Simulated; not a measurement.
Basis sets compared for NbS(OEt)3 (C₆H₁₅NbO₃S). The state is a singlet with charge 0. Geometry PBE-D4/def2-SVP. The program on 2 threads of AMD EPYC 7R13 on a shared host and a share (18 GiB) of an NVIDIA H100 80GB HBM3; times are rough, and most runs start from earlier orbitals.

```xyz
26

Nb    0.190    0.097    0.167
S    -1.444   -0.613   -1.099
O    -0.414    0.188    1.954
C    -1.487    0.053    2.871
C    -2.173   -1.300    2.754
H    -1.072    0.199    3.894
H    -2.216    0.876    2.693
H    -3.012   -1.371    3.476
H    -2.576   -1.446    1.731
H    -1.460   -2.123    2.968
O     0.728    1.809   -0.418
C     0.623    2.862   -1.360
C    -0.823    3.259   -1.621
H     1.205    3.725   -0.963
H     1.117    2.544   -2.307
H    -0.869    4.072   -2.373
H    -1.403    2.393   -2.001
H    -1.307    3.619   -0.690
O     1.634   -1.113    0.037
C     2.143   -2.333   -0.473
C     1.975   -2.436   -1.982
H     3.218   -2.391   -0.190
H     1.625   -3.178    0.036
H     2.371   -3.405   -2.348
H     0.903   -2.367   -2.261
H     2.522   -1.620   -2.497
```

In the def2 sets Nb takes a core potential, while STO-3G treats all electrons; there is no spin–orbit coupling. Single mean-field runs in def2-TZVP are fitted with def2-universal-jkfit.

STO-3G and 6-31G are all-electron sets without relativity, so their totals don't compare with the def2 sets.

Binding counts from free atoms (Nb sextet, S triplet, O triplet, C triplet, H doublet) in the same basis, without a counterpoise term.

```tsv
level	functions	energy (Eh)	HOMO (eV)	LUMO (eV)	binding per atom (eV)	wall time
HF/STO-3G	96	-4564.1715	-5.83	6.39	3.72	5.5 s
PBE-D4/def2-SVP	250	-917.5775	-5.92	-1.86	4.42	10 s
PBE0-D4/def2-SVP	250	-917.5978	-7.13	-1.17	4.30	10 s
```

Question: Estimate the rows for HF/def2-TZVP, PBE-D4/def2-TZVP, PBE0-D4/def2-TZVP (with forces).

Answer: 
| level | functions | energy (Eh) | HOMO (eV) | LUMO (eV) | binding per atom (eV) | wall time |
| --- | --- | --- | --- | --- | --- | --- |
| HF/def2-TZVP | 446 | -914.8079 | -9.65 | 2.24 | 3.01 | 7 s |
| PBE-D4/def2-TZVP | 446 | -918.2450 | -5.99 | -2.02 | 4.36 | 7.5 s |
| PBE0-D4/def2-TZVP (with forces) | 446 | -918.2573 | -7.15 | -1.29 | 4.25 | 8.5 s |
